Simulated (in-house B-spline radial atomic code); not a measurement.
Removal energies of one electron outside the [He] 2s2 2p6 core along the 11-electron series, with the parts due to correlation (partial-wave tail included) and to Breit and QED terms, both contained in the total; recoil is left out. Computed with a B-spline radial code for spherical atoms: frozen-core Dirac-Hartree-Fock with a screened correlation potential.

```tsv
ion	Z	removal energy of 3s1/2 (eV)	correlation part of 3s1/2 (eV)	Breit and QED part of 3s1/2 (eV)	removal energy of 3d3/2 (eV)	correlation part of 3d3/2 (eV)	Breit and QED part of 3d3/2 (eV)
Pb71+	82	9151.46	0.99249	-16.764	8140.12	1.3395	-6.605
Bi72+	83	9427.1	0.99848	-17.569	8371.73	1.3441	-6.8925
Po73+	84	9708.16	1.0053	-18.404	8606.81	1.3488	-7.1883
At74+	85	9994.83	1.0119	-19.273	8845.4	1.3535	-7.4926
Rn75+	86	10286.9	1.0218	-20.169	9087.5	1.3584	-7.8059
Fr76+	87	10585	1.0287	-21.104	9333.12	1.3631	-8.1277
Ra77+	88	10888.9	1.0391	-22.073	9582.29	1.3682	-8.4585
Ac78+	89	11198.9	1.0469	-23.081	9835.01	1.3731	-8.7984
Th79+	90	11514.7	1.0542	-24.119	10091.3	1.3781	-9.1475
Pa80+	91	?	?	?	?	?	?
U81+	92	?	?	?	?	?	?
Np82+	93	12501	1.0792	-27.491	10881.8	1.3934	-10.251
Pu83+	94	12842.5	1.0875	-28.685	11152.5	1.3985	-10.637
Am84+	95	?	?	?	?	?	?
Cm85+	96	13547.3	1.1067	-31.237	11705	1.4092	-11.44
Bk86+	97	13910.2	1.1161	-32.579	11986.7	1.4146	-11.856
```

Q: Fill in the row of Pa80+.

A: removal energy of 3s1/2 (eV): 11837.2; correlation part of 3s1/2 (eV): 1.0627; Breit and QED part of 3s1/2 (eV): -25.207; removal energy of 3d3/2 (eV): 10351.2; correlation part of 3d3/2 (eV): 1.3831; Breit and QED part of 3d3/2 (eV): -9.5058.

Q: Fill in the row of U81+.

A: removal energy of 3s1/2 (eV): 12165.5; correlation part of 3s1/2 (eV): 1.0701; Breit and QED part of 3s1/2 (eV): -26.319; removal energy of 3d3/2 (eV): 10614.7; correlation part of 3d3/2 (eV): 1.3883; Breit and QED part of 3d3/2 (eV): -9.8735.

Q: Fill in the row of Am84+.

A: removal energy of 3s1/2 (eV): 13191.2; correlation part of 3s1/2 (eV): 1.0969; Breit and QED part of 3s1/2 (eV): -29.933; removal energy of 3d3/2 (eV): 11426.9; correlation part of 3d3/2 (eV): 1.4038; Breit and QED part of 3d3/2 (eV): -11.034.

Time and hardware: 16 timed runs behind this took 12 to 40 s of wall time each (median 28 s), on one thread (processor not recorded).
